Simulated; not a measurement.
Species: Bi III. Configuration: [Hg] 5f1 (not the ground configuration).

Calculated with a radial shooting solver on a logarithmic mesh with Libxc functionals: Dirac Kohn-Sham, PBEsol, spin-unpolarised, spherical densities, point nucleus; open shells fill j = l - 1/2 first.

Energy parts (hartree):
part                       energy
total                 -21574.3045
kinetic                25237.0215
electron-nucleus      -54651.9045
Hartree                 8232.7503
exchange-correlation    -392.1718

Orbitals (lengths in bohr, moments of r in powers of bohr; <r^-3> diverges for s and p1/2; r(max) is where P^2 peaks):
orbital  occ.  eigenvalue (hartree)    r(max)  <r^-3>
1s1/2       2             -3326.318  0.009653       -
2s1/2       2             -597.7668   0.05641       -
2p1/2       2             -574.3200   0.04119       -
2p3/2       4             -489.0991   0.04902   24410
3s1/2       2             -144.8693    0.1588       -
3p1/2       2             -134.2875    0.1478       -
3p3/2       4             -115.2076    0.1636    5791
3d3/2       4             -97.88907    0.1269    1018
3d5/2       6             -93.84393    0.1312   826.6
4s1/2       2             -33.84834    0.3564       -
4p1/2       2             -29.25105    0.3537       -
4p3/2       4             -24.54522    0.3856    1435
4d3/2       4             -17.07484    0.3763   229.9
4d5/2       6             -16.19667    0.3860   182.1
5s1/2       2              -6.57291    0.7712       -
4f5/2       6              -6.49855    0.3397   40.65
4f7/2       8              -6.29671    0.3442   38.47
5p1/2       2              -4.97774    0.8066       -
5p3/2       4              -4.06766    0.8830   273.6
5d3/2       4              -1.84206     1.016   30.13
5d5/2       6              -1.72982     1.046   23.29
6s1/2       2              -1.24283     1.818       -
5f5/2       1              -0.23642     4.362  0.1466
5f7/2       0              -0.23582     4.390  0.1375

The highest occupied level is 5f5/2 at -6.433 eV. The density falls to 0.001 e/bohr^3 at r = 4.24 bohr.

Cost: the calculation behind this needed 0.19 s (wall time) on one thread (processor not recorded).
